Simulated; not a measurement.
Reactions of C4H9Cl, SMILES `CC(C)(C)Cl`.

Isolated molecules relaxed with PBE0-D4/def2-TZVP; ΔE leaves out vibrations. CCSD(T)/CBS adds triple-zeta CCSD(T) − MP2 to the extrapolated MP2 energy (def2 sets, frozen cores). This one scheme is used for every species. Elements past krypton have def2 core potentials. For Sn outer-core shells are correlated without core-valence functions, which leaves a few kJ/mol of doubt a bond. One conformer a species, not always the lowest.

**Question.** Order these by ΔE at CCSD(T)/CBS, lowest first. (An estimate is asked.)
A. `CC(C)(C)Cl` + `OB(S)Cl` → `CSB(O)Cl` + `CC(C)Cl`
B. `CC(C)(C)Cl` + H₂ → `CC(C)C` + HCl
C. `CC(C)(C)Cl` + `[CH2]1[NH][SnH2]1` → `C[N]1[CH2][SnH2]1` + `CC(C)Cl`
D. `CC(C)(C)Cl` + `[Cl][SnH3]` → `[CH3][SnH2][Cl]` + `CC(C)Cl`

**Answer.** B (-13.4 kcal/mol), D (-6.1 kcal/mol), A (+4.8 kcal/mol), C (+7.4 kcal/mol).

Largest T1 diagnostic: 0.016, for `[CH2]1[NH][SnH2]1`.

Wall times of runs on species here: PBE0-D4/def2-TZVP vibrational analysis (10 runs), 0.15 s to 3.4 min each. They ran on 2 to 4 threads of various AMD EPYC, Arm Neoverse and Intel Xeon processors (where recorded). Some shared hosts; development build.
